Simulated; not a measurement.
Input:

```yaml
crystal:
  periodic: [false, false, false]
  atoms:
    - { symbol: Hf, position_ang: [0.0, 0.0, 0.0] }
    - { symbol: F, position_ang: [0.0, 0.0, 2.23] }
    - { symbol: O, position_ang: [1.952, 0.0, -0.6893] }
    - { symbol: H, position_ang: [2.2684, -0.9521, -0.806] }
    - { symbol: Cl, position_ang: [-1.1869, 2.0563, -0.8392] }
    - { symbol: O, position_ang: [-0.975, -1.6891, -0.6893] }
    - { symbol: H, position_ang: [-1.4296, -2.1548, 0.0831] }
    - { symbol: H, position_ang: [0.0, 0.0, 3.45] }
magnetization:
  spin_polarized: true
  initial_magnetization: 1
basis:
  gaussian: { orbitals: def2-SVP }
hamiltonian:
  xc: hf
relax:
  f_tol: 0.15
  max_steps: 25
  restrain:
    - { distance: [1, 7], at: 0.92, k: 30.0 }
    - { distance: [0, 1], at: 3.18, k: 30.0 }
```

Command:

```bash
$ dft run input.yaml --threads 2 --pin off --max-ram 3072MiB --backend cpu --events-out ev --progress --plain --runs-dir out
```

Hardware: 2 threads of Arm Neoverse V1 (shared host).

Roughly how long does this run take, and how much memory?

82 s, with a peak of 0.29 GiB, for 22 ionic steps.
